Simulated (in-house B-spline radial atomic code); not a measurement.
Ionisation energies with and without relativity, with size and susceptibility from the Dirac run. Dirac energy differences include first-order Breit, QED and recoil terms. NIST's values go from ground level to ground level; the uncertainty of those that are theory runs from under 0.1 % in few-electron ions to several per cent in heavy many-electron ones. Computed with a radial B-spline atomic code at the basis-set limit: non-relativistic Hartree-Fock and Dirac-Hartree-Fock, averages of the configuration (point nuclei without relativity, finite nuclei with it).

```csv
ion,configuration,configuration after,ionisation non-relativistic (eV),ionisation Dirac Breit and QED (eV),tabulated value (eV),tabulated kind,radius at density 0.001 (bohr),diamagnetic susceptibility (10⁻⁶ cm³/mol)
Np3+,[Rn] 5f4,[Rn] 5f3,38.38,31.13,33.8,semi-empirical,3.561,-40.918
Pu3+,[Rn] 5f5,[Rn] 5f4,40.07,32.50,35,semi-empirical,3.52,-40.538
Am3+,[Rn] 5f6,[Rn] 5f5,?,?,?,semi-empirical,?,?
Cm3+,[Rn] 5f7,[Rn] 5f6,43.35,35.05,37.7,semi-empirical,3.44,-39.691
Bk3+,[Rn] 5f8,[Rn] 5f7,44.94,36.25,36,semi-empirical,3.403,-39.245
Cf3+,[Rn] 5f9,[Rn] 5f8,?,?,?,semi-empirical,?,?
Es3+,[Rn] 5f10,[Rn] 5f9,48.06,38.55,38.8,semi-empirical,3.332,-38.337
```

Problem. Fill in the row of Am3+.

Solution. ionisation non-relativistic (eV): 41.73; ionisation Dirac Breit and QED (eV): 33.80; tabulated value (eV): 36.8; radius at density 0.001 (bohr): 3.479; diamagnetic susceptibility (10⁻⁶ cm³/mol): -40.125.

Problem. Fill in the row of Cf3+.

Solution. ionisation non-relativistic (eV): 46.51; ionisation Dirac Breit and QED (eV): 37.42; tabulated value (eV): 37.7; radius at density 0.001 (bohr): 3.367; diamagnetic susceptibility (10⁻⁶ cm³/mol): -38.792.

Cost: 28 timed runs behind this took 0.1 to 2.3 s of wall time each (median 0.77 s), on one thread (processor not recorded).
